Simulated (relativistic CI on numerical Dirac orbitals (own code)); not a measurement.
Og XCVIII: q coefficients and field-shift factors

These numbers are calculated, not measured: Dirac-Coulomb-Breit CI, orbitals from a KLI potential per configuration, derivatives by finite differences, unscaled Slater integrals, QED left out (own radial code, finite nucleus).

Configuration list (outside the closed core [Ne]): 3s2 3p6 3d3, 3s2 3p5 3d4, 3s 3p6 3d4, 3p6 3d5, 3s2 3p6 3d2 4s, 3s2 3p6 3d2 4p, 3s2 3p6 3d2 4d, 3s2 3p5 3d3 4s. Levels of other configurations are missing.

With x = (α/α₀)² − 1 an excitation energy changes as ω = ω₀ + qx; K = 2q/ω₀ is the relative enhancement. Terms are leading LS components, so labels can repeat. The field-shift factor is F = δν/δ⟨r²⟩ for the transition from the lowest level.

Lowest level 3s2 3p6 3d3 2D_3/2.

```csv
Level,ω₀ (cm⁻¹),q (cm⁻¹),F (GHz/fm²)
3s2 3p5 3d4 2P°_3/2,4457330,648900,1900
3s2 3p6 3d3 4F_5/2,5076599,5.489e+06,2310
3s2 3p6 3d3 4P_3/2,5165378,5.498e+06,2320
3s2 3p6 3d3 2H_9/2,5170531,5.421e+06,2310
3s2 3p6 3d3 2G_7/2,5205003,5.448e+06,2310
3s2 3p6 3d3 4P_1/2,5241249,5.488e+06,2310
3s2 3p6 3d3 2D_5/2,5629669,5.528e+06,2360
3s2 3p5 3d4 4D°_5/2,9433654,6.113e+06,4200
3s2 3p5 3d4 4P°_1/2,9543051,6.111e+06,4190
3s2 3p5 3d4 4F°_9/2,9547999,6.051e+06,4200
3s2 3p5 3d4 2D°_3/2,9550790,6.112e+06,4200
3s2 3p5 3d4 2H°_11/2,9564364,6.004e+06,4190
3s2 3p5 3d4 2F°_7/2,9566166,6.067e+06,4200
3s2 3p5 3d4 2F°_7/2,9660494,6.072e+06,4210
3s2 3p5 3d4 2F°_5/2,9748889,6.089e+06,4220
3s2 3p5 3d4 2G°_9/2,9841543,6.059e+06,4220
3s2 3p5 3d4 4D°_3/2,9847437,6.132e+06,4240
3s2 3p5 3d4 4D°_5/2,9869825,6.124e+06,4240
3s2 3p5 3d4 2F°_7/2,9925948,6.099e+06,4240
3s2 3p5 3d4 4D°_1/2,10193719,6.167e+06,4200
3s2 3p5 3d4 2F°_5/2,10234667,6.121e+06,4290
3s2 3p6 3d3 4F_7/2,10269344,1.098e+07,4630
3s2 3p5 3d4 2D°_3/2,10319725,6.124e+06,4300
```

At this charge energies of transitions that change n are usually good to better than 1 %, and those within a shell (Δn = 0) to a few per cent.

**Question.** Which transition from the lowest level has the largest |K|?

**Answer.** 3s2 3p6 3d3 4F_5/2 at 5076599 cm⁻¹, K = 2.16.
